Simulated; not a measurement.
C$_{2}$H$_{7}$GaO, closed shell: a relaxation.

Input (in.yaml):

```yaml
crystal:
  periodic: [false, false, false]
  atoms:
    - {symbol: Ga, position_ang: [0.610956, 1.727678, 0.453152]}
    - {symbol: O, position_ang: [1.314311, -0.073565, 0.341664]}
    - {symbol: C, position_ang: [0.266682, -0.305139, -0.453460]}
    - {symbol: C, position_ang: [-0.700046, -1.370247, 0.011632]}
    - {symbol: H, position_ang: [-0.540447, 0.774957, -0.560240]}
    - {symbol: H, position_ang: [-0.090274, 1.875664, 1.824067]}
    - {symbol: H, position_ang: [1.416427, 2.685738, -0.470856]}
    - {symbol: H, position_ang: [0.510235, -0.375343, -1.529293]}
    - {symbol: H, position_ang: [-0.223621, -2.366809, -0.042957]}
    - {symbol: H, position_ang: [-0.975711, -1.192734, 1.053846]}
    - {symbol: H, position_ang: [-1.588413, -1.380200, -0.627655]}
basis:
  gaussian: {orbitals: def2-TZVP}
hamiltonian: {xc: pbe0, dispersion: d4}
relax: {f_tol: 0.005, max_steps: 200}
```

Command:

```bash
dft run in.yaml --threads 4 --pin off --events-out ev --progress --plain --max-ram 9574MiB
```

The run's output:

```
Functional definition: PBE0
  name "PBE0"
  cite "Adamo & Barone, J. Chem. Phys. 110, 6158 (1999) doi:10.1063/1.478522"
  cite "Perdew, Burke & Ernzerhof, Phys. Rev. Lett. 77, 3865 (1996) doi:10.1103/PhysRevLett.77.3865"
  parent pbe
  parameter a = 0.25
  parameter kappa = 0.804
  parameter beta = 0.06672455060314922
  exchange = (1 - a)*pbe_x(kappa = kappa, mu = beta*pi^2/3) + a*exact_x
  correlation = pbe_c(beta = beta)
1232 factors; their error is unknown
mean field evaluation 1: about -56593.4000 eV, gradient 6.7e1 eV
mean field evaluation 2: about -56571.6903 eV, gradient 1.2e2 eV
mean field evaluation 4: about -56601.9465 eV, gradient 8.0e0 eV
mean field evaluation 8: about -56602.2396 eV, gradient 4.3e-1 eV
mean field evaluation 16: about -56602.2399 eV, gradient 1.9e-5 eV
mean field -56602.23988323 eV, -2080.0939493326 hartree, gradient 1.9e-5 eV, S^2 0.000000; 0 other end points of the search recorded, 0 dependent functions left out
the calculation of the forces begins
reference -56602.23991649 eV, -2080.0939505549 hartree; 29, 29 occupied and 154, 154 virtual orbitals, 1232 factors
relax step   1: F+E_penalty+E_count = -56602.41284250 eV  Δ(F+E_penalty+E_count) = +0.000e0 eV  max|allowed force component| = 9.841e-1 eV/Å  Δτ_max = 0.0000 Å  (28 SCF iters, accepted)
relax step   2: F+E_penalty+E_count = -56602.57384667 eV  Δ(F+E_penalty+E_count) = -1.610e-1 eV  max|allowed force component| = 1.547e0 eV/Å  Δτ_max = 0.1016 Å  (30 SCF iters, accepted)
relax step   3: F+E_penalty+E_count = -56602.60815030 eV  Δ(F+E_penalty+E_count) = -3.430e-2 eV  max|allowed force component| = 2.642e0 eV/Å  Δτ_max = 0.1950 Å  (37 SCF iters, accepted)
relax step   4: F+E_penalty+E_count = -56602.85605061 eV  Δ(F+E_penalty+E_count) = -2.479e-1 eV  max|allowed force component| = 9.586e-1 eV/Å  Δτ_max = 0.1390 Å  (29 SCF iters, accepted)
relax step   5: F+E_penalty+E_count = -56602.92915888 eV  Δ(F+E_penalty+E_count) = -7.311e-2 eV  max|allowed force component| = 8.135e-1 eV/Å  Δτ_max = 0.1381 Å  (32 SCF iters, accepted)
relax step   6: F+E_penalty+E_count = -56602.98324581 eV  Δ(F+E_penalty+E_count) = -5.409e-2 eV  max|allowed force component| = 2.871e-1 eV/Å  Δτ_max = 0.1999 Å  (32 SCF iters, accepted)
relax step   7: F+E_penalty+E_count = -56603.01696574 eV  Δ(F+E_penalty+E_count) = -3.372e-2 eV  max|allowed force component| = 7.725e-1 eV/Å  Δτ_max = 0.1923 Å  (36 SCF iters, accepted)
relax step   8: F+E_penalty+E_count = -56603.04021525 eV  Δ(F+E_penalty+E_count) = -2.325e-2 eV  max|allowed force component| = 6.023e-1 eV/Å  Δτ_max = 0.1167 Å  (30 SCF iters, accepted)
relax step   9: F+E_penalty+E_count = -56603.09521789 eV  Δ(F+E_penalty+E_count) = -5.500e-2 eV  max|allowed force component| = 2.660e-1 eV/Å  Δτ_max = 0.1999 Å  (37 SCF iters, accepted)
relax step  10: F+E_penalty+E_count = -56603.15448325 eV  Δ(F+E_penalty+E_count) = -5.927e-2 eV  max|allowed force component| = 2.328e-1 eV/Å  Δτ_max = 0.2000 Å  (37 SCF iters, accepted)
relax step  11: F+E_penalty+E_count = -56603.19387430 eV  Δ(F+E_penalty+E_count) = -3.939e-2 eV  max|allowed force component| = 5.123e-1 eV/Å  Δτ_max = 0.1941 Å  (32 SCF iters, accepted)
relax step  12: F+E_penalty+E_count = -56603.28034585 eV  Δ(F+E_penalty+E_count) = -8.647e-2 eV  max|allowed force component| = 3.472e-1 eV/Å  Δτ_max = 0.2000 Å  (37 SCF iters, accepted)
relax step  13: F+E_penalty+E_count = -56603.31486482 eV  Δ(F+E_penalty+E_count) = -3.452e-2 eV  max|allowed force component| = 3.995e-1 eV/Å  Δτ_max = 0.2000 Å  (31 SCF iters, accepted)
relax step  14: F+E_penalty+E_count = -56603.33666209 eV  Δ(F+E_penalty+E_count) = -2.180e-2 eV  max|allowed force component| = 3.698e-1 eV/Å  Δτ_max = 0.1936 Å  (31 SCF iters, accepted)
relax step  15: F+E_penalty+E_count = -56603.34893548 eV  Δ(F+E_penalty+E_count) = -1.227e-2 eV  max|allowed force component| = 1.697e-1 eV/Å  Δτ_max = 0.0804 Å  (32 SCF iters, accepted)
relax step  16: F+E_penalty+E_count = -56603.35354694 eV  Δ(F+E_penalty+E_count) = -4.611e-3 eV  max|allowed force component| = 6.476e-2 eV/Å  Δτ_max = 0.0516 Å  (32 SCF iters, accepted)
relax step  17: F+E_penalty+E_count = -56603.35433103 eV  Δ(F+E_penalty+E_count) = -7.841e-4 eV  max|allowed force component| = 1.715e-2 eV/Å  Δτ_max = 0.0549 Å  (32 SCF iters, accepted)
relax step  18: F+E_penalty+E_count = -56603.35483865 eV  Δ(F+E_penalty+E_count) = -5.076e-4 eV  max|allowed force component| = 1.404e-1 eV/Å  Δτ_max = 0.1960 Å  (30 SCF iters, accepted)
relax step  19: F+E_penalty+E_count = -56603.35210896 eV  Δ(F+E_penalty+E_count) = +2.730e-3 eV  max|allowed force component| = 1.716e-1 eV/Å  Δτ_max = 0.0479 Å  (32 SCF iters, rejected (line search))
relax step  20: F+E_penalty+E_count = -56603.35773616 eV  Δ(F+E_penalty+E_count) = -2.898e-3 eV  max|allowed force component| = 6.236e-2 eV/Å  Δτ_max = 0.0220 Å  (33 SCF iters, accepted)
relax step  21: F+E_penalty+E_count = -56603.36135745 eV  Δ(F+E_penalty+E_count) = -3.621e-3 eV  max|allowed force component| = 2.656e-2 eV/Å  Δτ_max = 0.0999 Å  (31 SCF iters, accepted)
relax step  22: F+E_penalty+E_count = -56603.36324461 eV  Δ(F+E_penalty+E_count) = -1.887e-3 eV  max|allowed force component| = 6.288e-2 eV/Å  Δτ_max = 0.0771 Å  (32 SCF iters, accepted)
relax step  23: F+E_penalty+E_count = -56603.36831036 eV  Δ(F+E_penalty+E_count) = -5.066e-3 eV  max|allowed force component| = 1.875e-1 eV/Å  Δτ_max = 0.1951 Å  (31 SCF iters, accepted)
relax step  24: F+E_penalty+E_count = -56603.37114319 eV  Δ(F+E_penalty+E_count) = -2.833e-3 eV  max|allowed force component| = 1.972e-1 eV/Å  Δτ_max = 0.0701 Å  (32 SCF iters, accepted)
relax step  25: F+E_penalty+E_count = -56603.37678403 eV  Δ(F+E_penalty+E_count) = -5.641e-3 eV  max|allowed force component| = 2.007e-1 eV/Å  Δτ_max = 0.1872 Å  (31 SCF iters, accepted)
relax step  26: F+E_penalty+E_count = -56603.36240648 eV  Δ(F+E_penalty+E_count) = +1.438e-2 eV  max|allowed force component| = 4.044e-1 eV/Å  Δτ_max = 0.1957 Å  (30 SCF iters, rejected (line search))
relax step  27: F+E_penalty+E_count = -56603.37987991 eV  Δ(F+E_penalty+E_count) = -3.096e-3 eV  max|allowed force component| = 1.492e-1 eV/Å  Δτ_max = 0.0979 Å  (31 SCF iters, accepted)
relax step  28: F+E_penalty+E_count = -56603.37947265 eV  Δ(F+E_penalty+E_count) = +4.073e-4 eV  max|allowed force component| = 2.157e-1 eV/Å  Δτ_max = 0.1000 Å  (31 SCF iters, rejected (line search))
relax step  29: F+E_penalty+E_count = -56603.38276460 eV  Δ(F+E_penalty+E_count) = -2.885e-3 eV  max|allowed force component| = 2.949e-2 eV/Å  Δτ_max = 0.0487 Å  (32 SCF iters, accepted)
relax step  30: F+E_penalty+E_count = -56603.38379120 eV  Δ(F+E_penalty+E_count) = -1.027e-3 eV  max|allowed force component| = 1.345e-2 eV/Å  Δτ_max = 0.0488 Å  (32 SCF iters, accepted)
relax step  31: F+E_penalty+E_count = -56603.38466704 eV  Δ(F+E_penalty+E_count) = -8.758e-4 eV  max|allowed force component| = 3.957e-2 eV/Å  Δτ_max = 0.0731 Å  (32 SCF iters, accepted)
relax step  32: F+E_penalty+E_count = -56603.38538650 eV  Δ(F+E_penalty+E_count) = -7.195e-4 eV  max|allowed force component| = 5.032e-2 eV/Å  Δτ_max = 0.1075 Å  (31 SCF iters, accepted)
relax step  33: F+E_penalty+E_count = -56603.38570681 eV  Δ(F+E_penalty+E_count) = -3.203e-4 eV  max|allowed force component| = 2.693e-2 eV/Å  Δτ_max = 0.0173 Å  (33 SCF iters, accepted)
relax step  34: F+E_penalty+E_count = -56603.38579720 eV  Δ(F+E_penalty+E_count) = -9.039e-5 eV  max|allowed force component| = 3.902e-2 eV/Å  Δτ_max = 0.0170 Å  (33 SCF iters, accepted)
relax step  35: F+E_penalty+E_count = -56603.38597869 eV  Δ(F+E_penalty+E_count) = -1.815e-4 eV  max|allowed force component| = 1.207e-2 eV/Å  Δτ_max = 0.0110 Å  (34 SCF iters, accepted)
relax step  36: F+E_penalty+E_count = -56603.38600861 eV  Δ(F+E_penalty+E_count) = -2.992e-5 eV  max|allowed force component| = 2.419e-3 eV/Å  Δτ_max = 0.0080 Å  (34 SCF iters, accepted)
relax step  37: F+E_penalty+E_count = -56603.38602799 eV  Δ(F+E_penalty+E_count) = -1.938e-5 eV  max|allowed force component| = 3.383e-3 eV/Å  Δτ_max = 0.0165 Å  (33 SCF iters, accepted)
relax step  38: F+E_penalty+E_count = -56603.38603273 eV  Δ(F+E_penalty+E_count) = -4.738e-6 eV  max|allowed force component| = 2.345e-3 eV/Å  Δτ_max = 0.0096 Å  (33 SCF iters, accepted)
Total energy: -56603.38606816 eV, -2080.1360708516 hartree
Atom 0 at     0.778913     1.918819     0.862057 Å, force    -0.000618    -0.000929     0.000243 eV/Å
Atom 1 at     0.887767     0.180691     0.483547 Å, force    -0.000047     0.002345    -0.001314 eV/Å
Atom 2 at     0.244720    -0.419154    -0.614480 Å, force    -0.000153    -0.000411     0.000433 eV/Å
Atom 3 at    -0.846544    -1.359973    -0.153514 Å, force    -0.000399     0.000005     0.000331 eV/Å
Atom 4 at    -0.179193     0.334074    -1.296156 Å, force    -0.000126    -0.000446     0.000146 eV/Å
Atom 5 at     1.552968     2.338391     2.143874 Å, force     0.000232    -0.000070    -0.000213 eV/Å
Atom 6 at    -0.063867     2.782507    -0.134307 Å, force     0.000663    -0.000318     0.000444 eV/Å
Atom 7 at     0.995943    -0.977920    -1.187278 Å, force    -0.000113    -0.000126     0.000616 eV/Å
Atom 8 at    -0.438184    -2.109439     0.527609 Å, force    -0.000229    -0.000039    -0.000222 eV/Å
Atom 9 at    -1.632954    -0.813477     0.373932 Å, force     0.000399    -0.000424    -0.000479 eV/Å
Atom 10 at    -1.299469    -1.874520    -1.005383 Å, force     0.000391     0.000413     0.000014 eV/Å
Dipole moment:    -0.117784     0.131678    -0.119815 e Å

[the SCF lines of later steps are left out]
```

The run took about 110 s on 4 CPU threads of an Arm Neoverse V1 (shared host).
